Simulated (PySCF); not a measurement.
C2H4BF3O, SMILES COBC(F)(F)F. Heavy atoms are numbered as in [BH:1]([C:2]([F:3])([F:4])[F:5])[O:7][CH3:8]. Hydrogens are named by the atom that carries them.

Geometry optimised at PBE0-D3(BJ)/def2-SVP. Other conformers were not sampled.

Calculation: PySCF with PBE/def2-TZVP.

ESP charges are fitted to the potential on shells at 1.4 to 2.0 van der Waals radii. Atomic charges (e), one atom of each kind:

```json
[
 {"atom": "B1 (BH)", "Mulliken": "-0.02", "ESP fit": "0.28", "meta-Löwdin": "0.15", "IAO": "0.20", "Löwdin": "-0.51"},
 {"atom": "C2", "Mulliken": "0.37", "ESP fit": "0.41", "meta-Löwdin": "0.64", "IAO": "0.64", "Löwdin": "-0.69"},
 {"atom": "F3", "Mulliken": "-0.14", "ESP fit": "-0.17", "meta-Löwdin": "-0.26", "IAO": "-0.27", "Löwdin": "0.21"},
 {"atom": "H on B1", "Mulliken": "0.03", "ESP fit": "-0.10", "meta-Löwdin": "0.02", "IAO": "0.02", "Löwdin": "0.07"},
 {"atom": "O7", "Mulliken": "-0.15", "ESP fit": "-0.22", "meta-Löwdin": "-0.27", "IAO": "-0.30", "Löwdin": "0.40"},
 {"atom": "C8 (CH3)", "Mulliken": "-0.22", "ESP fit": "-0.24", "meta-Löwdin": "-0.14", "IAO": "-0.23", "Löwdin": "-0.30"},
 {"atom": "H on C8", "Mulliken": "0.14", "ESP fit": "0.14", "meta-Löwdin": "0.13", "IAO": "0.16", "Löwdin": "0.12"}
]
```

Computed Mayer and Wiberg (Löwdin basis) orders of the bonds:
```csv
bond,Mayer,Wiberg
B1–C2,0.94,1.05
C2–F3,1.11,1.74
C2–F4,1.11,1.74
C2–F5,1.16,1.79
B1–O7,1.47,2.03
O7–C8,0.92,1.38
```
